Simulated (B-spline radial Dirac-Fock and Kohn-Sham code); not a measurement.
## Compton profile of Cf³⁷⁺

System: californium as Cf³⁷⁺, [Kr] 4d10 4f14 5s1.

Input file task.json (cfg lists n, l and occupation; rrms is the nuclear radius in fm):

```json
{"items": [{
  "Z": 98,
  "q": 37,
  "cfg": [[1, 0, 2], [2, 0, 2], [2, 1, 6], [3, 0, 2], [3, 1, 6], [3, 2, 10], [4, 0, 2], [4, 1, 6], [4, 2, 10], [4, 3, 14], [5, 0, 1]],
  "A": 251,
  "rrms": 5.8435,
  "do": ["scatter"],
  "s": [0.0, 0.1, 0.12, 0.15, 0.18, 0.22, 0.27, 0.33, 0.4, 0.48, 0.59, 0.72, 0.88, 1.07, 1.31, 1.6, 1.95, 2.38, 2.9, 3.54, 4.32, 5.27, 6.43],
  "pz": [0, 0.1, 0.2, 0.3, 0.4, 0.5, 0.6, 0.8, 1.0, 1.2, 1.4, 1.6, 1.8, 2.0, 2.5, 3.0, 4.0, 5.0, 7.0, 10.0, 15.0, 20.0, 30.0, 40.0, 60.0, 100.0],
  "hv_scatter": [1000, 2000, 8047.8, 10000, 30000, 50000, 200000, 1000000]
}]}
```

Launch: `python xray_run.py task.json out`

Model: the impulse approximation on configuration-average Dirac-Fock orbitals. Program: a radial B-spline solver. pz is in atomic units of momentum; subshell profiles are per electron, for a selection of subshells; open shells are spread over both j values by their weights.

```tsv
pz	J total	J 3d3/2	J 3d5/2	J 4f5/2	J 5s1/2
0	2.552	0.0223	0.0232	0.0400	0.172
0.4	2.545	0.0223	0.0232	0.0400	0.167
0.5	2.541	0.0223	0.0232	0.0400	0.165
0.6	2.537	0.0223	0.0232	0.0400	0.161
0.8	2.525	0.0223	0.0232	0.0400	0.153
1	2.510	0.0223	0.0232	0.0400	0.144
1.2	2.493	0.0223	0.0232	0.0400	0.133
1.4	2.474	0.0223	0.0232	0.0400	0.121
1.6	2.454	0.0223	0.0232	0.0400	0.108
1.8	2.432	0.0223	0.0232	0.0400	0.0963
2	2.410	0.0223	0.0232	0.0400	0.0845
2.5	2.352	0.0223	0.0232	0.0400	0.0590
3	2.294	0.0223	0.0232	0.0400	0.0410
4	2.172	0.0223	0.0232	0.0399	0.0265
5	2.029	0.0223	0.0232	0.0394	0.0254
7	1.663	0.0222	0.0230	0.0363	0.0168
10	1.115	0.0213	0.0219	0.0261	0.00427
15	0.5817	0.0174	0.0175	0.00997	0.00280
20	0.3360	0.0119	0.0116	0.00312	0.000681
30	0.1380	0.00399	0.00358	0.000304	0.000348
40	0.06752	0.00116	0.000963	3.72e-05	0.000141
60	0.02257	0.000115	8.19e-05	1.18e-06	1.36e-05
100	0.005590	3.34e-06	1.77e-06	< 1e-6	8.98e-06
```

J(0) = 2.552. The 4f7/2 subshell gives the largest part, 13 %.

Mean momentum ⟨p⟩ by subshell (a.u.): 1s1/2 127, 2s1/2 44.9, 2p1/2 57.9, 2p3/2 44.6, 3s1/2 22.0, 3p1/2 26.1, 3p3/2 22.2, 3d3/2 26.6, 3d5/2 25.5, 4s1/2 12.0, 4p1/2 13.5, 4p3/2 11.9, 4d3/2 13.5, 4d5/2 13.1, 4f5/2 14.5, 4f7/2 14.3, 5s1/2 7.23.

Values without a named source are computed, but for edge energies of neutral atoms, which are taken from tables.
